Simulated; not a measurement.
Valence configurations of the radium ion Ra+ (all share [Rn]). All-electron calculation, scalar-relativistic Kohn-Sham, r2SCAN, spin-polarised, spherical densities, finite nucleus; open shells are filled with parallel spins first (spin-orbit coupling, left out, can overturn this in heavy ions); meta-GGA in the generalised Kohn-Sham scheme; Fermi nuclear charge, rms radius 5.7211 fm. Program: a radial shooting solver on a logarithmic mesh with Libxc functionals. Energies are relative to 7s1; eigenvalues in eV for spin up.

valence      E (eV)  moment (Bohr magnetons)   e(5f)   e(6d)   e(7p)   e(7s)
7s1           0.000                        1       -       -       -  -8.061
6d0.5 7s0.5   0.939                        1       -  -5.856       -  -7.585
7s0.5 7p0.5   1.594                        1       -       -  -5.218  -8.221
5f1           5.676                        1  -2.331       -       -       -
5f0.5 7s0.5   2.959                        1  -2.149       -       -  -7.739
7p1           3.042                        1       -       -  -5.510       -
5f0.5 7p0.5   4.374                        1  -2.423       -  -5.058       -
6d1           1.759                        1       -  -5.534       -       -

NIST lists [Rn] 7s1 as the ground configuration; this level of theory agrees among the configurations tried. The energies are those of spherical high-spin densities, not of single terms.

Cost: 8 timed runs behind this needed 0.26 to 0.4 s of wall time each (median 0.3 s), on one thread (processor not recorded).
